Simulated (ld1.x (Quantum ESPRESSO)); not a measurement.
Configuration tests for Tb (Z = 65) (PAW)

ld1.x (Quantum ESPRESSO) 7.5 input, shortened:

```
&input
   title='Tb', zed=65., rel=1, dft='PBE', iswitch=3,
   config='[Xe] 4f9 5d0.5 6s1.5 6p0'
 /
 &inputp
   pseudotype=3, lpaw=.true., tm=.true., lloc=-1, rcloc=1.50,
   nlcc=.false.,
   which_augfun='PSQ', rmatch_augfun_nc=.true.
 /
8
5S  1  0   2.00   0.00  1.70  1.90  0.0
6S  2  0   1.50   0.00  1.70  1.90  0.0
5P  2  1   6.00   0.00  2.10  2.40  0.0
6P  3  1   0.00   0.00  2.10  2.40  0.0
5D  3  2   0.50   0.00  2.15  2.50  0.0
5D  3  2   0.00   2.85  2.15  2.50  0.0
4F  4  3   9.00   0.00  0.95  1.00  0.0
4F  4  3   0.00   0.45  0.95  1.00  0.0
 &test
   configts(1)='4f9 5s2 5p6 5d0.5 6s1.5 6p0'
 /
```

Energies are relative to the spin-unpolarised reference configuration 4f9 5s2 5p6 5d0.5 6s1.5 6p0; without spin polarisation the order of configurations can differ from experiment.

Its overlap operator is not positive definite in a basis up to 400 Ry (lowest eigenvalue p -0.14, d -0.08), so the file is unfit for use: the generalised eigenproblem breaks down once the basis is large enough, and its test numbers describe a broken file.

```tsv
valence configuration	charge	ΔE all-electron (eV)	error AE − PS (meV)
4f9 5s2 5p6 5d0 6s2 6p0	0	-1.222	+1.1
4f9 5s2 5p6 5d0 6s1 6p0	+1	4.941	-1.7
4f9 5s2 5p6 5d0 6s0 6p0	+2	16.465	-6.4
4f9 5s2 5p6 5d1 6s0 6p0	+1	6.896	-3.3
4f9 5s2 5p6 5d0 6s0 6p1	+1	8.310	-2.4
4f8 5s2 5p6 5d0 6s0 6p0	+3	41.768	+191
4f9 5s1 5p6 5d0 6s2 6p0	+1	52.005	-25
```

The ghost test of this file was not conclusive.

The calculation behind this needed 2.5 s (wall time) on one thread (processor not recorded).
